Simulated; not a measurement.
All-electron atom: Am36+ in [Kr] 4d10 4f13. All-electron calculation, Dirac Kohn-Sham, LB94 model potential, spin-unpolarised, spherical densities, finite nucleus; open shells fill j = l - 1/2 first; Fermi nuclear charge, rms radius 5.9048 fm. Program: a radial shooting solver on a logarithmic mesh with Libxc functionals.

Unscreened Slater integrals over Kohn-Sham orbitals (hartree). Large and small components are both included.

integral,value
"F0(4f7/2,4f7/2)",2.8411
"F2(4f7/2,4f7/2)",1.4911
"F4(4f7/2,4f7/2)",0.96924
"F6(4f7/2,4f7/2)",0.70784
"F0(4f7/2,4f5/2)",2.8614
"F2(4f7/2,4f5/2)",1.4989
"F4(4f7/2,4f5/2)",0.97366
"G2(4f7/2,4f5/2)",1.4828
"G4(4f7/2,4f5/2)",0.96370
"G6(4f7/2,4f5/2)",0.70374
"F0(4f7/2,4d5/2)",2.7347
"F2(4f7/2,4d5/2)",1.3614
"F4(4f7/2,4d5/2)",0.88284
"G1(4f7/2,4d5/2)",1.4405
"G3(4f7/2,4d5/2)",0.97609
"G5(4f7/2,4d5/2)",0.71162
"F0(4f7/2,4d3/2)",2.7797
"F2(4f7/2,4d3/2)",1.3905
"G3(4f7/2,4d3/2)",1.0053
"G5(4f7/2,4d3/2)",0.73057
"F0(4f5/2,4f5/2)",2.8823
"F2(4f5/2,4f5/2)",1.5075
"F4(4f5/2,4f5/2)",0.97869
"F0(4f5/2,4d5/2)",2.7522
"F2(4f5/2,4d5/2)",1.3621
"F4(4f5/2,4d5/2)",0.88073
"G1(4f5/2,4d5/2)",1.4247
"G3(4f5/2,4d5/2)",0.96607
"G5(4f5/2,4d5/2)",0.70445
"F0(4f5/2,4d3/2)",2.7983
"F2(4f5/2,4d3/2)",1.3924
"G1(4f5/2,4d3/2)",1.4968
"G3(4f5/2,4d3/2)",1.0075
"F0(4d5/2,4d5/2)",2.6802
"F2(4d5/2,4d5/2)",1.3668
"F4(4d5/2,4d5/2)",0.92551
"F0(4d5/2,4d3/2)",2.7204
"F2(4d5/2,4d3/2)",1.3821
"G2(4d5/2,4d3/2)",1.3709
"G4(4d5/2,4d3/2)",0.92860
"F0(4d3/2,4d3/2)",2.7633
"F2(4d3/2,4d3/2)",1.4019

Cost: the calculation behind this took 0.09 s (wall time) on one thread (processor not recorded).
